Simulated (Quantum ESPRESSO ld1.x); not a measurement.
Results of a calculation; reference values are marked as such.
The mendelevium ion Md28+, 73 electrons, occupied as [Xe] 4f14 5d5. Level of theory: Dirac Kohn-Sham, relativistic LDA (MacDonald-Vosko exchange, VWN5 correlation), spin-unpolarised, spherical densities, point nucleus; open shells fill j = l - 1/2 first (ld1.x of Quantum ESPRESSO 7.5).

X-ray form factor f0, the Fourier transform of the density (f0(0) = 73):

sin(theta)/lambda (1/angstrom)  f0 (electrons)
0.05                                    72.837
0.1                                     72.352
0.15                                    71.557
0.2                                     70.473
0.25                                    69.127
0.3                                     67.550
0.4                                     63.853
0.5                                     59.686
0.6                                     55.344
0.8                                     47.037
1                                       40.027
1.25                                    33.239
1.5                                     28.046
2                                       20.586

Time and hardware: the calculation behind this needed 0.82 s of wall time on one thread of Intel Xeon at 2.6 GHz. The host was shared with other jobs, which can slow a run.
